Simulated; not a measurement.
CH10N2Si, closed shell: at the start structure of a reaction step.

in.yaml

```yaml
crystal:
  periodic: [false, false, false]
  atoms:
    - {symbol: Si, position_ang: [-0.282483, 0.176296, 1.198092]}
    - {symbol: N, position_ang: [0.294343, -0.610639, -0.214066]}
    - {symbol: C, position_ang: [-0.016269, -0.196129, -1.563202]}
    - {symbol: H, position_ang: [0.077842, 1.613092, 1.076626]}
    - {symbol: H, position_ang: [0.408373, -0.532816, 2.304933]}
    - {symbol: N, position_ang: [-1.961157, 0.209171, 1.553099]}
    - {symbol: H, position_ang: [2.779831, 0.278816, -0.556429]}
    - {symbol: H, position_ang: [3.438000, 0.508817, -0.829999]}
    - {symbol: H, position_ang: [0.584386, -1.572481, -0.139033]}
    - {symbol: H, position_ang: [-0.916979, -0.671482, -1.972507]}
    - {symbol: H, position_ang: [0.815308, -0.402735, -2.244062]}
    - {symbol: H, position_ang: [-0.181284, 0.884915, -1.582538]}
    - {symbol: H, position_ang: [-2.555571, 0.936206, 1.192331]}
    - {symbol: H, position_ang: [-2.484140, -0.621131, 1.776856]}
basis:
  gaussian: {orbitals: def2-TZVPP}
hamiltonian: {xc: pbe, dispersion: d4}
```

Launched with

```bash
dft run in.yaml --threads 8 --pin off --events-out ev --progress --plain --max-ram 19148MiB
```

What the program printed:

```
Functional definition: PBE
  name "PBE"
  cite "Perdew, Burke & Ernzerhof, Phys. Rev. Lett. 77, 3865 (1996) doi:10.1103/PhysRevLett.77.3865"
  parent pbe
  parameter kappa = 0.804
  parameter beta = 0.06672455060314922
  exchange = pbe_x(kappa = kappa, mu = beta*pi^2/3)
  correlation = pbe_c(beta = beta)
1368 factors; their error is unknown
mean field evaluation 1: about -12031.3957 eV, gradient 9.9e1 eV
mean field evaluation 2: about -11967.2057 eV, gradient 1.8e2 eV
mean field evaluation 4: about -12050.0071 eV, gradient 1.9e1 eV
mean field evaluation 8: about -12050.6893 eV, gradient 7.8e-2 eV
mean field evaluation 16: about -12050.6601 eV, gradient 5.8e-5 eV
mean field -12050.66009733 eV, -442.8535903462 hartree, gradient 5.8e-5 eV, S^2 0.000000; 0 other end points of the search recorded, 0 dependent functions left out
reference -12050.66014704 eV, -442.8535921729 hartree; 22, 22 occupied and 253, 253 virtual orbitals, 1368 factors
Total energy: -12050.90216292 eV, -442.8624860925 hartree
```

The run took about 0.95 s on 8 CPU threads of an Arm Neoverse V2 (shared host).
